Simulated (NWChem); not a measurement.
Species: GaNH₄F₂; SMILES of its parts N.[F][GaH][F]

```xyz
8

Ga    -0.2483    -0.0006     0.3541
H     -0.4164    -0.0011     1.9093
F     -0.6088     1.4676    -0.5836
F     -0.6028    -1.4701    -0.5838
N      1.8068     0.0041    -0.1960
H      2.5024     0.0050     0.5483
H      1.9315     0.8340    -0.7766
H      1.9349    -0.8245    -0.7778
```
Atoms are numbered in this order, from 1.

Computed with NWChem. The geometry was optimised at B3LYP/6-31G* (spherical d).

What does the run give for LDA (Slater exchange, VWN5)/def2-SVP? Quantities: highest occupied level (eV); orbital gap (eV); dipole (D).

The highest occupied level (eV) is -7.18 and the orbital gap (eV) comes out as 6.47. The dipole (D) is 5.88.
